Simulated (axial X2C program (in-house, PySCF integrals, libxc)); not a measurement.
**Levels of NhH⁺ by electron attachment to NhH²⁺ (EOM-EA-CCSD)**

Computed with an axial X2C code built on PySCF integrals: two-component X2C with atomic mean-field Coulomb and Gaunt terms, Gaussian nuclei, basis Nh dyall-acv3z, H dyall-av3z with contracted cores.

R = 2.581 Å (1.045 times 2.470 Å, the PBE0 minimum at charge 1 for the lowest determinant).

Levels of NhH⁺ obtained by attaching an electron to NhH²⁺:

```csv
Ω,binding energy (eV),above lowest (cm⁻¹),attached spinor,one-particle weight
1/2,18.300,0,"75% H sσ, 10% Nh pσ, 6% Nh sσ",0.97
1/2,12.676,45364,"65% Nh pπ, 23% Nh pσ",0.94
3/2,9.604,70141,"83% Nh pπ, 14% H pπ",0.95
```

This point took 19 s on 1 thread of Arm Neoverse V1 (shared host).

Reference electrons by ω block (each with its −ω partner): 1/2: 29, 3/2: 17, 5/2: 8, 7/2: 2. 12 electrons of NhH²⁺ correlated (inner shells frozen), 92 natural virtual spinors (a truncated set); levels can be off by some tenths of an eV. Roots sought by Ω: (1/2: 5, 3/2: 4, 5/2: 2, 7/2: 1); the list ends where they run out and leaves out roots under 60 % one-particle weight. The solver can skip a root, and states that need a further excitation, which the method places far too high, are missing though they may lie low or lowest. T1 of the reference 0.012 (Lee–Taylor). The reference was not checked to be the lowest state of its species. Number of frozen shells: Nh 6 s, 5 p, 3 d, 2 f; H none.
